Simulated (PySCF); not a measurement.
**Telling isomers of C8H7ClO2 apart by NMR**

- coordinates at the GFN2-xTB level
- shielding tensors at PBE0/pcSseg-1 (GIAO)
- code: PySCF
- one conformer, no solvent, relativity neglected, fast rotation and ring inversion assumed for equivalent nuclei

References, each an isolated molecule treated in the same way: TMS for 1H and 13C. Where no couplings were computed, multiplicities follow the n + 1 count of equivalent neighbours, and m marks all less simple cases (inequivalent or close neighbours, rings, F or P nearby). Acid and N–H amide carbonyl carbons lie up to 10 ppm further downfield in solution (hydrogen bonding). Shifts are as computed. Against solution values, carbons near 30 ppm lie about +3 ppm off and those near 130 ppm about +5 ppm; carbons on Cl a further +6 ppm. Of 1211 compounds with measured shifts, 218 miss one by over three times the rms of a fit or turn the order of signals round; such compounds aren't used in these exercises. Carbons bonded to Cl come out too deshielded. OH and NH positions are gas-phase values without hydrogen bonding to other molecules.

(1) Tabulate the signals of `Cc1ccc(C(=O)O)c(Cl)c1`, `COc1ccccc1C(=O)Cl`, `COc1cccc(C(=O)Cl)c1`, `O=C(Cl)c1ccc(C2CC2)o1`, `C=C1C=CC(=O)C(OC)=C1Cl`, `O=C(Cl)c1cc(C2CC2)co1` and their relative energies.

(2) What is the quickest way to tell O=C(Cl)c1ccc(C2CC2)o1 from C=C1C=CC(=O)C(OC)=C1Cl?

(3) What is the quickest way to tell COc1ccccc1C(=O)Cl from O=C(Cl)c1cc(C2CC2)co1?

(4) What is the quickest way to tell COc1cccc(C(=O)Cl)c1 from O=C(Cl)c1ccc(C2CC2)o1?

Results:

(1) 
```tsv
SMILES	carbon types	δC	δH	E rel. (kcal/mol)
Cc1ccc(C(=O)O)c(Cl)c1	4×C 3×CH 1×CH3	168.2, 151.4, 151.0, 139.4, 137.7, 131.5, 125.8, 23.9	8.59 (d, 1H), 7.54 (s, 1H), 7.37 (d, 1H), 6.18 (br s, 1H), 2.52 (s, 3H)	0.0
COc1ccccc1C(=O)Cl	3×C 4×CH 1×CH3	169.8, 169.3, 144.8, 142.7, 124.5, 123.0, 113.9, 55.7	8.85 (d, 1H), 7.82 (m, 1H), 7.28 (m, 1H), 6.83 (d, 1H), 4.06 (s, 3H)	21.0
COc1cccc(C(=O)Cl)c1	3×C 4×CH 1×CH3	176.8, 167.0, 137.7, 135.0, 131.1, 128.7, 119.8, 56.3	8.34 (s, 1H), 8.03 (d, 1H), 7.71 (m, 1H), 7.05 (d, 1H), 4.00 (s, 3H)	17.5
O=C(Cl)c1ccc(C2CC2)o1	3×C 3×CH 2×CH2	173.0, 162.2, 148.1, 132.2, 117.4, 14.5, 13.4	7.65 (m, 1H), 6.72 (m, 1H), 1.95 (m, 1H), 1.28 (m, 2H), 1.14 (m, 2H)	37.6
C=C1C=CC(=O)C(OC)=C1Cl	4×C 2×CH 1×CH2 1×CH3	185.0, 154.0, 143.8, 143.5, 138.1, 135.2, 134.1, 61.6	7.17 (d, 1H), 6.70 (br s, 1H), 6.40 (d, 1H), 6.12 (br s, 1H), 4.54 (s, 3H)	54.0
O=C(Cl)c1cc(C2CC2)co1	3×C 3×CH 2×CH2	163.9, 150.4, 146.6, 142.9, 131.0, 16.0, 10.1	7.75 (m, 1H), 7.17 (m, 1H), 1.66 (m, 1H), 1.20 (m, 2H), 0.53 (m, 2H)	42.8
```

Energies are electronic energies at PBE0/pcSseg-1 on these geometries, without zero-point or thermal terms, each for the one conformer computed, which needn't be the lowest.

(2) Count the carbon signals: 7 against 8. The first has a three-membered-ring carbon (CH) at 14.5 ppm, the second a terminal =CH2 carbon at 138.1 ppm. Their most deshielded carbons lie at 173.0 and 185.0 ppm. In the proton spectra the most deshielded non-exchanging signals are 7.65 (m, 1H) and 7.17 (d, 1H).

(3) Count the carbon signals: 8 against 7. The first has a methyl carbon bonded to O (CH3) at 55.7 ppm, the second a three-membered-ring carbon (CH2) at 16.0 ppm. Their most deshielded carbons lie at 169.8 and 163.9 ppm. In the proton spectra the most deshielded non-exchanging signals are 8.85 (d, 1H) and 7.75 (m, 1H).

(4) Count the carbon signals: 8 against 7. The first has a methyl carbon bonded to O (CH3) at 56.3 ppm, the second a three-membered-ring carbon (CH) at 14.5 ppm. Their most deshielded carbons lie at 176.8 and 173.0 ppm. In the proton spectra the most deshielded non-exchanging signals are 8.34 (s, 1H) and 7.65 (m, 1H).

Time and hardware: 6 timed runs behind this (PBE0/pcSseg-1 NMR shielding; inputs of 18 atoms) needed 49 s to 2.4 min of wall time each (median 59 s), on one thread of Arm Neoverse V1 (where recorded). Some hosts were shared with other jobs, which can slow a run.
